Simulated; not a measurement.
Reaction (substitution at a C–Ga bond): `[CH3][Ga]([OH])[OH]` + `[CH3][GeH2][SeH]` → `[CH3][GeH2][Se]C` + `[OH][GaH][OH]`

Calculated with an electronic-structure code (gas phase, PBE0-D4/def2-TZVP geometries, no zero-point term in ΔE). CCSD(T)/CBS adds triple-zeta CCSD(T) − MP2 to the extrapolated MP2 energy (def2 sets, frozen cores). Functionals use def2-TZVPP. B3LYP here is the variant with VWN-RPA as its local correlation; programs differ in this. HSE06 is defined as in plane-wave codes. For Ga, Ge, Se outer-core shells are correlated without core-valence functions, which leaves a few kJ/mol of doubt a bond. Scalar relativity is left out up to krypton. Each species was taken in one conformer, which may not be the lowest.

| level | ΔE (kJ/mol) | difference from CCSD(T)/CBS |
| --- | --- | --- |
| BLYP-D4 | 40.9 | -7.5 |
| B97M-V | 39.0 | -9.4 |
| r2SCAN0-D4 | 46.6 | -1.8 |
| HSE06-D4 | 44.5 | -3.9 |
| CAM-B3LYP-D4 | 45.7 | -2.7 |
| ωB97M-V | 45.2 | -3.2 |
| PBE | 45.2 | -3.2 |
| r2SCAN | 46.1 | -2.3 |
| PBE0 | 46.6 | -1.8 |
| B3LYP | 47.0 | -1.4 |
| CAM-B3LYP | 47.9 | -0.5 |
| HF/def2-TZVPP | 44.9 | -3.5 |
| MP2/def2-TZVPP | 44.6 | -3.8 |
| MP2/def2-QZVPP | 46.3 | -2.1 |
| MP2/CBS(def2) | 48.0 | -0.4 |
| CCSD/CBS(def2) | 49.5 | 1.1 |
| CCSD(T)/CBS | 48.4 | 0 |

Largest T1 diagnostic among the species: 0.015.

The D4 term adds −3.8 kJ/mol with B3LYP and −2.1 kJ/mol with PBE0; it sums over pairs of atoms, weighted by their polarisabilities, and B3LYP, whose exchange is more repulsive, gets the larger term. Leaving LDA and LC-ωPBE aside and taking each functional with its dispersion term where it has one, the values, not all of them listed here, spread over 8.0 kJ/mol, from revPBE-D4 to r2SCAN0-D4.

CCSD(T)/CBS has its own doubt, a few kJ/mol and more with outer-core shells, so smaller differences from it don't rank the levels.

Wall times of runs on species here (6 to 12 atoms): BLYP-D4/def2-TZVPP single point (4 runs), 0.91 to 4.2 s each; CAM-B3LYP-D4/def2-TZVPP single point (4 runs), 1.2 to 9.5 s each; LC-wPBE/def2-TZVPP single point (2 runs), 1 to 6.5 s each; PBE0-D4/def2-TZVP vibrational analysis (4 runs), 31 s to 7.1 min each. They ran on 2 to 4 threads of Arm Neoverse V1 or Intel Xeon Platinum 8488C (where recorded). Some hosts were shared, so the times are rough. The program was a development build.
